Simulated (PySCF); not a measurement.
A PySCF script (with the pyscf-properties extension) for the NMR shieldings of `FC(F)=C(F)C[SeH]`, C3H3F3Se, on a GFN2-xTB geometry:

```python
import basis_set_exchange as bse
import numpy as np
from pyscf import gto, dft
from pyscf.prop import nmr

atoms = """
F     2.418559    1.174632   -0.457406
C     1.312047    0.646859    0.031819
F     1.008656    1.173424    1.216548
C     0.556650   -0.296003   -0.524333
F     0.900380   -0.781544   -1.728623
C    -0.677555   -0.849005    0.078700
Se   -2.243477    0.369535   -0.142598
H    -0.562379   -1.023496    1.147548
H    -0.952958   -1.772022   -0.430870
H    -1.751040    1.362275    0.786687
"""
names = dict.fromkeys(["F", "C", "Se", "H"], "pcSseg-1")
basis = {el: gto.basis.parse(bse.get_basis(n, elements=[el], fmt="nwchem")) for el, n in names.items()}
mol = gto.M(atom=atoms, basis=basis, charge=0, verbose=0)
mf = dft.RKS(mol, xc="PBE0")
mf.grids.level = 2
mf.grids.alignment = dft.numint.BLKSIZE   # the property module wants whole blocks of grid points
mf.conv_tol = 1e-9
mf.kernel()

calc = nmr.RKS(mf)   # GIAO
C = mf.mo_coeff
Co = C[:, mf.mo_occ > 0]
resp = mf.gen_response(singlet=True, hermi=2)
def vind(x):   # induced exchange potential for any number of trial vectors
    d = np.einsum("pi,xij,qj->xpq", C, 2 * x.reshape(-1, C.shape[1], Co.shape[1]), Co, optimize=True)
    return np.einsum("xpq,pi,qj->xij", resp(d - d.transpose(0, 2, 1)), C, Co, optimize=True).ravel()
mo1, _ = nmr.rhf.solve_mo1(calc, with_cphf=vind)
sigma = calc.kernel(mo1)
for i, s in enumerate(sigma):   # ppm
    print("%2d %-2s %9.2f" % (i, mol.atom_pure_symbol(i), np.trace(s) / 3))
```

Q: Give the expected output.

A: 
```
 0 F     273.99
 1 C      21.11
 2 F     290.64
 3 C      45.00
 4 F     350.04
 5 C     161.03
 6 Se   1692.65
 7 H      27.66
 8 H      28.89
 9 H      28.77
```

These numbers come from an equivalent density-fitted implementation of the same equations, which agrees with the script to about 0.01 ppm for H and up to a few tenths of a ppm for heavy atoms, so last digits may differ.

Relativistic effects, spin–orbit coupling among them, are left out; they matter for Se and for the light atoms bonded to it.

Size and cost of the density-fitted run: 158 basis functions, 20 s wall time on 1 thread of an Arm Neoverse V1, shared host; peak memory 0.78 GiB.
